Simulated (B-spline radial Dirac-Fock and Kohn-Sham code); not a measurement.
**Cross section and asymmetry of the 5d3/2 subshell of At⁵⁺**

System: At⁵⁺, 1s2 2s2 2p6 3s2 3p6 3d10 4s2 4p6 4d10 4f14 5s2 5p6 5d10 6s2. The computed 5d3/2 threshold is 104.5 eV; without correlation, outer thresholds are uncertain by 1 to 2 eV.

Input file task.json (cfg lists n, l and occupation; rrms is the nuclear radius in fm):

```json
{"items": [{
  "Z": 85,
  "q": 5,
  "cfg": [[1, 0, 2], [2, 0, 2], [2, 1, 6], [3, 0, 2], [3, 1, 6], [3, 2, 10], [4, 0, 2], [4, 1, 6], [4, 2, 10], [4, 3, 14], [5, 0, 2], [5, 1, 6], [5, 2, 10], [6, 0, 2]],
  "A": 210,
  "rrms": 5.5391,
  "do": ["binding", "quiet", "photo", "scan"],
  "hv": [21.22, 74.5, 80, 200, 227.0, 1350.0, 1780.0, 4370.0, 6000, 12000, 15000, 17479.3, 35400.0, 80000, 90800.0, 105000.0]
}]}
```

Command: `python xray_run.py task.json out`

Level of theory: the independent-particle Dirac-Slater model, thresholds from Dirac-Fock; an atomic code on a B-spline grid. Interchannel coupling and autoionising resonances are not included, so magnitudes near threshold are approximate.

Question: How do σ and β run from threshold to 400 eV kinetic energy?

Answer: The cross section has a minimum of 0.062 Mb near 164 eV kinetic energy, a Cooper minimum, where a dipole matrix element changes sign; it needs a radial node in the bound orbital. It is largest at the lowest energy, 2.07 Mb. β ranges from -0.75 (at 204.6 eV) to 1.88.

| kinetic energy (eV) | σ (Mb) | β |
| --- | --- | --- |
| 1.5 | 2.07 | 0.68 |
| 2.3 | 2.00 | 0.75 |
| 3.7 | 1.89 | 0.84 |
| 5.7 | 1.73 | 0.95 |
| 9.0 | 1.51 | 1.09 |
| 14.0 | 1.23 | 1.27 |
| 21.9 | 0.911 | 1.48 |
| 34.2 | 0.581 | 1.71 |
| 53.5 | 0.304 | 1.88 |
| 83.7 | 0.133 | 1.52 |
| 130.9 | 0.0686 | -0.01 |
| 204.6 | 0.0623 | -0.75 |
| 319.9 | 0.0676 | -0.22 |
